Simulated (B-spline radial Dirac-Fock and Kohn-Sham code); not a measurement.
# Bk³⁺: non-radiative channels of the 2p1/2 vacancy

System: berkelium as Bk³⁺ in the configuration [Rn] 5f8, inside a Watson sphere of charge -3 and radius 2.7 Å (a model of the Madelung potential; inside it an electron's potential energy is raised by 16.0 eV).

The computed values come from an atomic code on a B-spline grid: one-electron (LDA, Dirac) transition rates at Dirac-Fock energies. Kinetic energies are configuration averages from the vacuum level; the two-hole energies are estimated from single-hole states.

```csv
transition,kinetic energy (eV),width (meV),share (%)
L2-L3M4,411.5,1350,23.8
L2-L3M5,650.3,296,5.2
L2-L3N2,3285.0,262,4.6
L2-L3N4,3900.3,272,4.8
L2-M1M2,11559.2,155,2.7
L2-M2M3,13122.5,358,6.3
L2-M2M4,13752.4,156,2.8
L2-M2M5,13967.8,221,3.9
L2-M3M4,14912.7,180,3.2
L2-M4M5,15756.7,501,8.9
```

Coster-Kronig rates are the weakest part of this model and often come out 1.5 to 2.5 times too large. The listed channels hold 66 % of the non-radiative rate. Summed by principal shells, of 5.65 eV in all: LMM 34.1 %, LLM 29.0 %, LMN 15.3 %, LLN 12.4 %, LMO 3.3 %, LLO 2.7 %.
